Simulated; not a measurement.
Q: Species: Cf IV. Configuration: [Rn] 5f9. Method: non-relativistic Kohn-Sham, LDA (Slater exchange, Perdew-Wang correlation), spin-unpolarised, spherical densities, point nucleus; relativity is left out, which matters for an element this heavy; computed with a radial shooting solver on a logarithmic mesh with Libxc functionals. Some entries of the table are withheld. Estimate them.

| orbital | occ. | eigenvalue (eV) | r(max) (bohr) |
|---|---|---|---|
| 1s | 2 | -114510.8 | (1) |
| 2s | 2 | -20141.61 | 0.05535 |
| 2p | 6 | -19535.02 | 0.04278 |
| 3s | 2 | -5200.308 | 0.1490 |
| 3p | 6 | -4898.354 | 0.1394 |
| 3d | 10 | -4332.320 | 0.1083 |
| 4s | 2 | -1372.574 | 0.3224 |
| 4p | 6 | -1229.936 | 0.3184 |
| 4d | 10 | -962.5701 | 0.3048 |
| 4f | 14 | (2) | 0.2550 |
| 5s | 2 | -320.2931 | 0.6507 |
| 5p | 6 | -262.6623 | 0.6670 |
| 5d | 10 | -160.4967 | 0.7066 |
| 6s | 2 | -64.6064 | 1.388 |
| 6p | 6 | -48.2716 | (3) |
| 5f | 9 | -40.8457 | (4) |

A: 
(1) 1s r(max) (bohr): 0.01025
(2) 4f eigenvalue (eV): -589.2225
(3) 6p r(max) (bohr): 1.513
(4) 5f r(max) (bohr): 0.8291

Cost: the calculation behind this took 0.13 s on one thread (processor not recorded).
